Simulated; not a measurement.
Total energies of Zn(CN)2 (ZnC₂N₂) from the program at PBE-D4/def2-TZVP, gas phase (1 Eh = 27.2114 eV = 2625.5 kJ/mol). The reference geometry is relaxed at PBE0-D4/def2-SVP.

```
                 state   geometry  energy (Eh)
      charge 0 singlet  reference  -1964.68058
      charge 1 doublet  reference  -1964.24877
free Zn atom (singlet)          –  -1779.12986
 free C atom (triplet)          –    -37.79597
 free N atom (quartet)          –    -54.53214
```

Problem. Work out the vertical ionisation energy to the doublet.

Solution. E(charge 1 doublet) − E(charge 0 singlet) = -1964.24877 − (-1964.68058) = 0.43181 Eh = 11.75 eV. For comparison, −ε of the highest occupied level is 8.71 eV at this level, 3.04 eV less.

Problem. What is the binding energy per atom against free atoms?

Solution. Atoms: 1 × (-1779.12986) + 2 × (-37.79597) + 2 × (-54.53214) = -1963.78608 Eh. Binding: -1963.78608 − (-1964.68058) = 0.89450 Eh = 24.34 eV, or 4.87 eV for each of 5 atoms (no zero-point energy, no counterpoise term).

Time and hardware: of two timed runs behind this (PBE-D4/def2-TZVP single point; inputs of 5 atoms), the shorter took 1.1 s of wall time and the longer 7.5 s, on 4 threads of Arm Neoverse V1. The hosts were shared with other jobs. The program was a development build.
